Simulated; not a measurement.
**Question.** Predict a relaxed structure of [Ni(dmso-O)(H2O)5]2+ (C2H16NiO6S²⁺), charge 2, triplet, at PBE-D4/def2-SVP.

**Answer.** 
```xyz
26

Ni    0.420    1.052   -0.509
O     0.357   -0.700    0.472
S    -1.005   -1.281    1.051
C    -0.469   -2.243    2.485
C    -1.466   -2.607   -0.092
H    -1.351   -2.785    2.884
H     0.329   -2.947    2.177
H    -0.100   -1.526    3.242
H    -0.620   -3.313   -0.206
H    -1.718   -2.111   -1.048
H    -2.363   -3.121    0.310
O     0.807    2.875   -1.455
H     0.199    3.609   -1.231
H     1.114    3.049   -2.367
O    -0.986    0.373   -1.901
H    -0.501   -0.091   -2.616
H    -1.627    0.955   -2.360
O     1.729    1.719    0.958
H     2.410    2.392    0.755
H     2.159    1.050    1.528
O     1.725   -0.087   -1.678
H     1.794   -0.923   -1.165
H     2.629    0.126   -1.985
O    -0.969    2.163    0.571
H    -0.599    2.459    1.429
H    -1.897    1.912    0.750
```
The metal has 6 neighbours: O 2.01 Å, O 2.09 Å, O 2.09 Å, O 2.08 Å, O 2.09 Å, O 2.08 Å. This is one stationary point.

The PBE-D4/def2-SVP relaxation behind this (26 atoms in its input) took 83 s of wall time on 4 threads of Arm Neoverse V1. Launch command: `dft run in.yaml --threads 4 --pin off --events-out ev --progress --plain --max-ram 9574MiB`. The host was shared, so the time is rough. The program was a development build.
